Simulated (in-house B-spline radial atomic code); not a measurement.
Inner levels of uranium as electrons are removed. A shift is the extra binding of the orbital against the neutral atom ([Rn] 5f3 6d1 7s2). The density at the nucleus is averaged over the nuclear charge. Computed with an all-electron radial atomic-structure program (B-spline basis): Dirac-Hartree-Fock, average of the configuration, finite nuclei.

```json
{"ion": "U62+", "configuration": "[Ar] 3d10 4s2", "shift of 1s1/2 (eV)": "3879.94", "shift of 3s1/2 (eV)": "3583.27", "shift of 2p3/2 (eV)": "3792.35", "radius of 1s1/2 (bohr)": "0.013656", "radius of 3s1/2 (bohr)": "0.14419", "radius of 2p3/2 (bohr)": "0.055837", "Σ<r²> (bohr²)": "0.61938"}
{"ion": "U63+", "configuration": "[Ar] 3d10 4s1", "shift of 1s1/2 (eV)": "4006.14", "shift of 3s1/2 (eV)": "3681.95", "shift of 2p3/2 (eV)": "3907.18", "radius of 1s1/2 (bohr)": "0.013656", "radius of 3s1/2 (bohr)": "0.1442", "radius of 2p3/2 (bohr)": "0.055822", "Σ<r²> (bohr²)": "0.52565"}
{"ion": "U64+", "configuration": "[Ar] 3d10", "shift of 1s1/2 (eV)": "4133.39", "shift of 3s1/2 (eV)": "3781.22", "shift of 2p3/2 (eV)": "4022.86", "radius of 1s1/2 (bohr)": "0.013655", "radius of 3s1/2 (bohr)": "0.1441", "radius of 2p3/2 (bohr)": "0.055807", "Σ<r²> (bohr²)": "0.43324"}
{"ion": "U65+", "configuration": "[Ar] 3d9", "shift of 1s1/2 (eV)": "4352.85", "shift of 3s1/2 (eV)": "3942.28", "shift of 2p3/2 (eV)": "4233.83", "radius of 1s1/2 (bohr)": "0.013655", "radius of 3s1/2 (bohr)": "0.14359", "radius of 2p3/2 (bohr)": "0.055759", "Σ<r²> (bohr²)": "0.40842"}
{"ion": "U66+", "configuration": "[Ar] 3d8", "shift of 1s1/2 (eV)": "4574.8", "shift of 3s1/2 (eV)": "4104.59", "shift of 2p3/2 (eV)": "4446.94", "radius of 1s1/2 (bohr)": "0.013655", "radius of 3s1/2 (bohr)": "0.14308", "radius of 2p3/2 (bohr)": "0.055711", "Σ<r²> (bohr²)": "0.38418"}
{"ion": "U67+", "configuration": "[Ar] 3d7", "shift of 1s1/2 (eV)": "?", "shift of 3s1/2 (eV)": "?", "shift of 2p3/2 (eV)": "?", "radius of 1s1/2 (bohr)": "?", "radius of 3s1/2 (bohr)": "?", "radius of 2p3/2 (bohr)": "?", "Σ<r²> (bohr²)": "?"}
{"ion": "U68+", "configuration": "[Ar] 3d6", "shift of 1s1/2 (eV)": "?", "shift of 3s1/2 (eV)": "?", "shift of 2p3/2 (eV)": "?", "radius of 1s1/2 (bohr)": "?", "radius of 3s1/2 (bohr)": "?", "radius of 2p3/2 (bohr)": "?", "Σ<r²> (bohr²)": "?"}
{"ion": "U69+", "configuration": "[Ar] 3d5", "shift of 1s1/2 (eV)": "5255.53", "shift of 3s1/2 (eV)": "4598.97", "shift of 2p3/2 (eV)": "5099.05", "radius of 1s1/2 (bohr)": "0.013656", "radius of 3s1/2 (bohr)": "0.14155", "radius of 2p3/2 (bohr)": "0.055561", "Σ<r²> (bohr²)": "0.31482"}
```

Fill in the row of U67+.

shift of 1s1/2 (eV): 4799.23; shift of 3s1/2 (eV): 4268.14; shift of 2p3/2 (eV): 4662.18; radius of 1s1/2 (bohr): 0.013655; radius of 3s1/2 (bohr): 0.14257; radius of 2p3/2 (bohr): 0.055662; Σ<r²> (bohr²): 0.36051.

Fill in the row of U68+.

shift of 1s1/2 (eV): 5026.13; shift of 3s1/2 (eV): 4432.93; shift of 2p3/2 (eV): 4879.56; radius of 1s1/2 (bohr): 0.013656; radius of 3s1/2 (bohr): 0.14206; radius of 2p3/2 (bohr): 0.055612; Σ<r²> (bohr²): 0.3374.

Cost: 9 timed runs behind this needed 0.45 to 2.1 s of wall time each (median 0.59 s), on one thread (processor not recorded).
